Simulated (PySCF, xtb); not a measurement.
In(F)(OH)2(NH3) (FH₅InNO₂), SMILES N.[OH][In]([OH])[F] (of its parts, which are bonded in the computed structure), neutral, multiplicity 1. One conformer was computed; it need not be the lowest.

Harmonic wavenumbers (cm⁻¹) from GFN2-xTB in xtb 6.7.1 at its own minimum, in rising order: 57, 81, 90, 111, 112, 141, 227, 266, 290, 338, 421, 430, 460, 473, 731, 746, 1145, 1461, 1477, 3383, 3398, 3411, 3650, 3655.

**Question.** What does PBE-D3(BJ)/def2-SVP run with PySCF 2.14.0 give at its own minimum? (The exact figures need the calculation; the answer reports its results.)

**Answer.** 47, 66, 99, 113, 141, 152, 191, 230, 327, 530, 533, 547, 579, 585, 822, 835, 1068, 1555, 1581, 3373, 3505, 3537, 3697, 3719. Paired by order, the mean absolute difference is 69 cm⁻¹ and the zero-point energies are 38.0 and 39.8 kcal/mol.
